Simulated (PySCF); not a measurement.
**The second ionisation energy along the halogens**

All values are computed (PySCF 2.14, energy differences of UHF-based or UKS calculations, no spin-orbit coupling). Values in eV. The last column holds reference values (NIST; (s) semi-empirical, (t) theoretical, else measured). Unmarked ones compare directly (S terms, centres of terms, or small fine structure); those marked * lie between the lowest fine-structure levels and include a spin-orbit shift.

| element | configurations | PBE | PBE0 | r2SCAN | MP2 (valence) | SCS-MP2 (valence) | CCSD(T) (valence) | reference |
| --- | --- | --- | --- | --- | --- | --- | --- | --- |
| F (def2-TZVPPD, non-relativistic) | [He] 2s2 2p4 → [He] 2s2 2p3 | 35.421 | 35.258 | 35.116 | 34.605 | 34.699 | 34.669 | 34.950 |
| Cl (def2-TZVPPD, non-relativistic) | [Ne] 3s2 3p4 → [Ne] 3s2 3p3 | 23.854 | 23.842 | 23.808 | 23.343 | 23.427 | 23.483 | 23.771 |
| Br (def2-TZVPPD, non-relativistic) | [Ar] 3d10 4s2 4p4 → [Ar] 3d10 4s2 4p3 | 21.384 | 21.396 | 21.461 | 20.927 | 20.997 | 21.069 | 21.409 |
| I (def2-TZVPPD with the def2 core potential (28 electrons), ECP) | [Kr] 4d10 5s2 5p4 → [Kr] 4d10 5s2 5p3 | 18.727 | 18.747 | 18.760 | 18.283 | 18.343 | 18.433 | 18.750 |
| At (def2-TZVPPD with the def2 core potential (60 electrons), ECP) | [Xe] 4f14 5d10 6s2 6p4 → [Xe] 4f14 5d10 6s2 6p3 | 17.724 | 17.727 | 17.673 | 17.251 | 17.311 | 17.399 | 17.88 ± 0.02 (s) * |

Task: Which of these methods has the smallest mean absolute error against the measured values here?

Result: r2SCAN, with 0.066 eV.

```tsv
method	elements	mean error (eV)	mean absolute error (eV)	largest error (eV)
PBE	4	0.127	0.150	0.471
PBE0	4	0.091	0.098	0.308
r2SCAN	4	0.066	0.066	0.166
MP2 (valence)	4	-0.430	0.430	-0.481
SCS-MP2 (valence)	4	-0.353	0.353	-0.412
CCSD(T) (valence)	4	-0.306	0.306	-0.339
```

For At a determinant mixes LS terms or the coupling is close to jj, so these rows are model values.

Errors include the incompleteness of the basis and the frozen core.

"Valence" correlates the outer s and p shells and, in groups 3 to 12 and the f block, the outer d or f shell, open or full, or the next shell where the ion has no valence electron left; the wider scheme adds the next inner shell.
